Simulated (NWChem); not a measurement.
|  | SMILES | formula | geometry optimised at |
|---|---|---|---|
| A | [F][Ga]([F])[SH] | GaHSF2 | PBE0/def2-SVP |
| B | [F][Al]([F])[SH] | AlHSF2 | PBE0/def2-SVP |
| C | [Pb]=[S] | PbS, singlet | PBE0-D3(BJ)/def2-TZVP |
| D | FB(F)S | BHSF2 | PBE0/def2-SVP |

Rank by static isotropic polarisability, lowest first, as NWChem gives it at PBE/def2-SVPD; def2 core potentials past Kr. Flexible species stand in one conformer each, which need not be the lowest.

D (37.2 bohr³), B (45.8 bohr³), A (49.1 bohr³), C (67.8 bohr³)
